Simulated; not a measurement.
Reactions of `N#[C][In]([Cl])[Cl]`.

Isolated molecules relaxed with PBE0-D4/def2-TZVP; ΔE leaves out vibrations. CCSD(T)/CBS is the MP2 limit (def2-TZVPP, def2-QZVPP) plus CCSD(T) − MP2 in def2-TZVPP, frozen cores. This one scheme is used for every species. Functionals use def2-TZVPP. Elements past krypton have def2 core potentials. For Br, Ga, In, Se outer-core shells are correlated without core-valence functions, which leaves a few kJ/mol of doubt a bond. Scalar relativity is left out up to krypton. One conformer a species, not always the lowest.

```tsv
reaction	PBE-D4 (kcal/mol)	CCSD(T)/CBS(def2) (kcal/mol)
`N#[C][In]([Cl])[Cl]` + `CSC[SeH]` → `C[S][In]([Cl])[Cl]` + `N#CC[SeH]`	-21.4	-18.9
`N#[C][In]([Cl])[Cl]` + `[OH][GaH2]` → `N#C[O][GaH2]` + `[Cl][InH][Cl]`	10.5	18.6
`N#[C][In]([Cl])[Cl]` + `OC(F)[SiH3]` → `[Cl][InH][Cl]` + `N#COC(F)[SiH3]`	21.0	28.1
`N#[C][In]([Cl])[Cl]` + `Brc1ccc[nH]1` → `[Cl][In]([Cl])[Br]` + `N#Cc1ccc[nH]1`	-42.1	-39.2
`N#[C][In]([Cl])[Cl]` + silanol → `N#CO[SiH3]` + `[Cl][InH][Cl]`	17.3	24.9
`N#[C][In]([Cl])[Cl]` + H–F → `N#[C][In]([F])[Cl]` + HCl	13.2	14.9
`N#[C][In]([Cl])[Cl]` + HBr → `[Cl][In]([Cl])[Br]` + `C#N`	-24.4	-24.7
`N#[C][In]([Cl])[Cl]` + `[SiH3]N[SiH3]` → `[SiH3][N]([SiH3])[In]([Cl])[Cl]` + `C#N`	-0.4	-2.6
`N#[C][In]([Cl])[Cl]` + H₂ → `[Cl][InH][Cl]` + `C#N`	-1.8	-0.2
`N#[C][In]([Cl])[Cl]` + H–F → `[F][In]([Cl])[Cl]` + `C#N`	-6.4	-4.3
```

Largest T1 diagnostic: 0.016, for `N#[C][In]([F])[Cl]`.

Wall times of runs on species here (2 to 12 atoms): PBE-D4/def2-TZVPP single point (23 runs), 0.1 to 3.6 s each on 2 to 4 threads, plus one NVIDIA H100 GPU for one of the runs; PBE0-D4/def2-TZVP vibrational analysis (21 runs), 0.15 s to 3.9 min each on 2 to 4 threads, plus one NVIDIA H100 GPU for one of the runs. They ran on various AMD EPYC and Arm Neoverse processors (where recorded). Some hosts and some GPUs were shared, and the program was a development build.
